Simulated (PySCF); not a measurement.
Gas-phase reaction: 4 (CH₃)₂SiF₂ + F₂ ⇌ 4 CH₃SiH₃ + 2 C₂F₅

Computed with PySCF and rigid-rotor harmonic-oscillator thermochemistry at 1 bar. † marks an energy on the PBE0/def2-TZVP geometry and frequencies; other levels use their own. MP2 and CCSD(T) freeze the core. Open shells (unrestricted): C₂F₅ (multiplicity 2); the rest are closed-shell singlets. B3LYP is the form with VWN-RPA correlation. C₂F₅: computed as isolated molecules; such fragments, hydroxides, amides, oligomers or adducts are transient or little studied in the gas. MP2 isn't extrapolated to the basis-set limit; its ΔH°(298 K) is 1542.0 kJ in def2-SVP and 1814.7 kJ in def2-TZVPP. CCSD(T) isn't extrapolated to the basis-set limit. The harmonic model lacks anharmonicity and excited electronic states, which grow with temperature; levels with a mode under 35 cm⁻¹ are left out. Internal rotation in (CH₃)₂SiF₂, CH₃SiH₃, C₂F₅ is treated as a harmonic vibration of one conformer, which makes the entropy rough.

```tsv
level	ΔE electronic, kJ	ΔH°(298 K), kJ	ΔS°(298 K), J/K	ΔG°(1000 K), kJ
B3LYP/def2-TZVP†	1742	1664	148	1522
BLYP/def2-TZVP†	1713	1635	148	1493
CCSD(T)/def2-SVP†	1538	1460	148	1318
HF/def2-TZVP†	1617	1539	148	1397
MP2/def2-TZVPP†	1893	1815	148	1673
PBE0/def2-QZVP†	1739	1661	148	1519
PBE0/def2-TZVP	1712	1634	148	1492
r2SCAN/def2-TZVP†	1750	1672	148	1531
```
ΔH° is lowest at CCSD(T)/def2-SVP† and highest at MP2/def2-TZVPP†. No reference value is set beside these.
